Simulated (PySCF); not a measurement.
The aim was a calculation of C₂H₄I (SMILES C[CH]I), doublet, at a GFN2-xTB geometry (core potentials on I) with WB97X/def2-SV(P) in PySCF.

The PySCF input:
```python
from pyscf import gto, scf, dft

mol = gto.Mole()
mol.atom = '''
    C    -2.394361    0.280555    0.618294
    C    -1.044859    0.872309    0.612528
    I     0.562676   -0.174549   -0.186146
    H    -3.017663    0.802578    1.344775
    H    -2.888038    0.370817   -0.358207
    H    -2.362735   -0.778850    0.868952
    H    -0.918050    1.939375    0.625264
'''
mol.basis = 'def2-sv(p)'
mol.ecp = {'I': 'def2-sv(p)'}
mol.charge = 0
mol.spin = 1
mol.verbose = 5
mol.build()

mf = dft.UKS(mol)
mf.xc = 'wb97x'
mf.grids.level = 0
mf.kernel()
```

What the program printed (banner, timings and long lists left out):

```
PySCF version 2.14.0

[INPUT] verbose = 5
[INPUT] max_memory = 4000
[INPUT] num. atoms = 7
[INPUT] num. electrons = 41
[INPUT] charge = 0
[INPUT] spin (= nelec alpha-beta = 2S) = 1
[INPUT] symmetry False subgroup None
[INPUT] Mole.unit = angstrom
[INPUT] Symbol           X                Y                Z      unit          X                Y                Z       unit  Magmom
[...]
[INPUT] ---------------- BASIS SET ----------------
[INPUT] l, kappa, [nprim/nctr], expnt,             c_1 c_2 ...
[INPUT] C
[...]
                                186.29004992      0.040638409211
                                42.251176346      0.18025593888
                                11.676557932      0.46315121755
                                3.5930506482      0.44087173314
[...]
                                2.0103545142      0.21117025112
                                0.54771004707     0.51328172114
[...]
[INPUT] I
[...]
                                1.7625986449      0.35271525193
[...]
                                23.336842412      -0.14989397324
                                19.583446104      0.36436474913
                                8.5112089186      -0.75538138199
                                2.1996161861      0.82816359356
                                1.0668970454      0.4216104811
[...]
                                10.558754576      -0.3837037278
                                1.5015895485      0.83554174719
                                0.64597173095     0.16787259488
[...]
                                15.616239482      -0.0050768108881
                                4.5266002139      0.29151065356
                                2.0529808766      0.51145783605
                                0.87640281623     0.31232025297
[...]
[INPUT] H
[...]
                                1.9622572         0.13796524
                                0.44453796        0.47831935
[...]
nuclear repulsion = 111.954798727685
number of shells = 30
number of NR pGTOs = 125
number of NR cGTOs = 62
basis = def2-sv(p)
ecp = {'I': 'def2-sv(p)'}

******** <class 'pyscf.dft.uks.UKS'> ********
method = UKS
initial guess = minao
damping factor = 0
level_shift factor = 0
DIIS = <class 'pyscf.scf.diis.CDIIS'>
diis_start_cycle = 1
diis_space = 8
diis_damp = 0
SCF conv_tol = 1e-09
SCF conv_tol_grad = None
SCF max_cycles = 50
direct_scf = True
direct_scf_tol = 1e-13
number electrons alpha = 21  beta = 20
XC library pyscf.dft.libxc version 7.1.2
[...]
nelec by numeric integration = [20.99908377 19.99903554]
E1 = -844.9404733310413  E2 = 356.80408603865294  Ecoul = 391.329197078534  Exc = -34.525111039881025
cycle= 16 E= -376.181588564703  delta_E= -1.32e-10  |g|= 2.3e-06  |ddm|= 3.16e-05
  alpha mo_energy =
[-10.31315834 -10.26748703  -6.94359265  -4.97839711  -4.96478984
  -4.96340166  -2.03390704  -2.02981168  -2.02887991  -2.01718068
  -2.01709291  -0.92216977  -0.82412782  -0.71051093  -0.57077941
  -0.54801165  -0.51908997  -0.44999554  -0.39727328  -0.35513075
  -0.29858433   0.06442694   0.16170614   0.19299453   0.22313775
   0.2410815    0.3077536    0.36719252   0.43843137   0.46845506
   0.48432649   0.50433527   0.50694753   0.52033447   0.52338616
   0.56279444   0.58017843   0.64722439   0.70151262   0.74016905
   0.76982744   0.79023119   0.80018469   0.81772272   0.82148824
   0.87860745   0.9140367    1.00077329   1.54838079   1.70834325
   1.86516215   1.95677694   1.99779313   2.18087745   2.20330712
   2.34843941   2.41330208   2.65324111  18.81235458  18.84533738
  19.12315157  56.53813988]
  beta  mo_energy =
[-1.03046838e+01 -1.02679531e+01 -6.94338812e+00 -4.97859285e+00
 -4.96411379e+00 -4.96332845e+00 -2.03396071e+00 -2.02947554e+00
 -2.02905183e+00 -2.01674677e+00 -2.01667129e+00 -9.02054463e-01
 -8.20430035e-01 -6.84434491e-01 -5.61320543e-01 -5.28971492e-01
 -5.09690972e-01 -4.39577948e-01 -3.65313163e-01 -3.54149865e-01
  2.14173019e-02  8.26506180e-02  1.62313467e-01  1.97431688e-01
  2.25447007e-01  2.43818199e-01  3.15187062e-01  3.68591033e-01
  4.39013117e-01  4.71334197e-01  4.86012233e-01  5.07391262e-01
  5.10974199e-01  5.23983197e-01  5.44494632e-01  5.70517352e-01
  6.00314132e-01  6.59046026e-01  7.19906878e-01  7.46807640e-01
  7.78722978e-01  7.95176759e-01  8.08514584e-01  8.19657311e-01
  8.33904286e-01  8.87246866e-01  9.16015618e-01  1.00346935e+00
  1.57799351e+00  1.73822115e+00  1.90553126e+00  2.00661313e+00
  2.01787564e+00  2.20639500e+00  2.22937331e+00  2.37198227e+00
  2.42587093e+00  2.67107278e+00  1.88139910e+01  1.88454609e+01
  1.91227030e+01  5.65382646e+01]
multiplicity <S^2> = 0.75833947  2S+1 = 2.0083222
nelec by numeric integration = [20.99908377 19.99903554]
E1 = -844.9404913480073  E2 = 356.80410405560895  Ecoul = 391.32921632212503  Exc = -34.52511226651609
Extra cycle  E= -376.181588564713  delta_E= -1e-11  |g|= 1.27e-06  |ddm|= 5.65e-06
converged SCF energy = -376.181588564713  <S^2> = 0.75833947  2S+1 = 2.0083222
```

**Question.** Why isn't this the intended calculation, and what should change?

**Answer.** grids.level = 0 is too coarse. The run ends without an error, but with the wrong result: -376.18159 Eh against -376.21299 Eh for the correct input (19.71 kcal/mol). Signs: electrons on the grid 40.998 in place of 41.000. Mend: leave the default.
```diff
 mf.xc = 'wb97x'
-mf.grids.level = 0
 mf.kernel()
```
